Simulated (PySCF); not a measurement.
hexamethyldisiloxane (C₆H₁₈OSi₂), SMILES [Si](O[Si](C)(C)C)(C)(C)C.

Coordinates come from a B3LYP-D3(BJ)/def2-SVP optimisation. One conformer was computed; it need not be the lowest.

Level of theory: PySCF 2.14.0 with TDA-PBE/def2-SVP.

Vertical excitations. The molecule is in vacuum. State labels are in the subgroup C2.

| state | symmetry | energy (eV) | λ (nm) | f | main pairs |
|---|---|---|---|---|---|
| S1 | B | 6.67 | 186 | 0.037 | HOMO→LUMO 100 % |
| S2 | A | 6.82 | 182 | 0.038 | HOMO−1→LUMO 99 % |
| S3 | B | 7.41 | 167 | 0.001 | HOMO→LUMO+1 99 % |
| S4 | A | 7.48 | 166 | 0.000 | HOMO→LUMO+2 73 %, HOMO−3→LUMO 26 % |
| S5 | B | 7.50 | 165 | 0.008 | HOMO−2→LUMO 96 % |
| S6 | A | 7.54 | 164 | 0.000 | HOMO−3→LUMO 66 %, HOMO→LUMO+2 24 % |
| T1 | B | 6.57 | 189 | 0 | HOMO→LUMO 100 % |
| T2 | A | 6.72 | 184 | 0 | HOMO−1→LUMO 100 % |
Triplets are in the Tamm–Dancoff approximation.
